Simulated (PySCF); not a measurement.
Isomers of C5H12OP2, from PBE0-D3(BJ)/def2-SVP geometry optimisation, gas phase (PySCF). One conformer each, no zero-point energy, no frequencies.

Problem. Which is lower in electronic energy at this level?
A. `[OH:1][CH2:2][P:3]([CH2:4][PH2:5])[CH:6]1[CH2:7][CH2:8]1` with H–O1–C2–P3 -58°, O1–C2–P3–C4 -70°, C2–P3–C4–P5 176°, P3–C4–P5–H -165° and -70°, C2–P3–C6–C7 -96°: A = 1298, B = 1200, C = 667.8 MHz, dipole 1.06 D
B. `[CH3:1][C:2](=[O:3])[CH2:4][P:5]([CH3:6])[CH2:7][PH2:8]` with C1–C2–C4–P5 -154°, C2–C4–P5–C6 167°, C4–P5–C7–P8 60°, P5–C7–P8–H 64° and 159°: A = 1495, B = 1149, C = 717.5 MHz, dipole 3.40 D

Solution. B. That is `CC(=O)CP(C)CP`, 26.2 kcal/mol below the other.

```json
{"SMILES": "CC(=O)CP(C)CP", "mapped SMILES": "[CH3:1][C:2](=[O:3])[CH2:4][P:5]([CH3:6])[CH2:7][PH2:8]", "E (Eh)": "-954.70475", "relative (kcal/mol)": "0.0", "relative (kJ/mol)": "0.0", "dipole (D)": "3.40"}
{"SMILES": "OCP(CP)C1CC1", "mapped SMILES": "[OH:1][CH2:2][P:3]([CH2:4][PH2:5])[CH:6]1[CH2:7][CH2:8]1", "E (Eh)": "-954.66296", "relative (kcal/mol)": "26.2", "relative (kJ/mol)": "109.7", "dipole (D)": "1.06"}
```

As drawn, the lower has a C=O bond, which the higher lacks; the higher has a three-membered ring and an O–H bond, which the lower lacks.

Time and hardware: of two timed runs behind this (PBE0-D3(BJ)/def2-SVP geometry optimisation; inputs of 20 atoms), the shorter took 1.7 min of wall time and the longer 3.5 min, on one thread of AMD EPYC 9R45 or Arm Neoverse N1. The hosts were shared with other jobs.
